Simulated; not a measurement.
Problem. The mean radii <r> (bohr) of the occupied orbitals of an atom or ion are listed with their occupations. Method: non-relativistic Kohn-Sham, PBE, spin-polarised, spherical densities, point nucleus; computed with a radial shooting solver on a logarithmic mesh with Libxc functionals.

orbital  occ.      <r>
1s down     1  0.01453
1s up       1  0.01453
2s up       1  0.06052
2s down     1  0.06052
2p up       3  0.05096
2p down     3  0.05096
3s up       1   0.1493
3s down     1   0.1493
3p up       3   0.1411
3p down     3   0.1411
3d up       5   0.1216
3d down     5   0.1216
4s up       1   0.3116
4s down     1   0.3115
4p up       3   0.3091
4p down     3   0.3091
4d up       5   0.3013
4d down     5   0.3013
4f up       7   0.2811
4f down     7   0.2810
5s up       1   0.6200
5s down     1   0.6198
5p up       3   0.6382
5p down     3   0.6379
5d up       5   0.6830
5d down     5   0.6829
6s up       1    1.234
5f up       7   0.8059
6s down     1    1.237
5f down     5   0.8068

Name the element and its charge. Open shells, if any, are filled with parallel spins first.

Solution. Z = 104, rutherfordium, charge +12: Rf12+ in [Hg] 5f12. The 1s radius gives Z: for a bare nucleus <r> = 1.5/Z, 0.01442 bohr for Z = 104, and screening makes it slightly larger (0.01453 here). The occupations add up to 92, and the charge is Z minus that.

Time and hardware: the calculation behind this took 0.23 s (wall time) on one thread (processor not recorded).
